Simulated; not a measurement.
Values are calculated unless marked as measured or tabulated.
Question: Level of theory: scalar-relativistic Kohn-Sham, LB94 model potential, spin-polarised, spherical densities, finite nucleus; open shells are filled with parallel spins first (spin-orbit coupling, left out, can overturn this in heavy ions); Fermi nuclear charge, rms radius of each element as measured or else 0.836 A^(1/3) + 0.57 fm (a radial shooting solver on a logarithmic mesh with Libxc functionals). Response by self-consistent Sternheimer equations with the Hartree and adiabatic LDA kernel, the relativistic mass of each level held fixed and spin-orbit coupling left out. For heavy and open-shell atoms this level of theory can miss by tens of per cent. Estimate the static dipole polarisabilities of Th ([Rn] 6d2 7s2) and Co ([Ar] 3d7 4s2) and the C6 coefficients of the three pairs.

Answer: alpha = 119.6 and 39.65 bohr^3; C6 = 2023 (Th-Th), 767.1 (Th-Co), 294.4 (Co-Co) hartree bohr^6.

Timing: of two timed runs behind this, the shorter took 4.2 s of wall time and the longer 5.8 s, on one thread (processor not recorded).
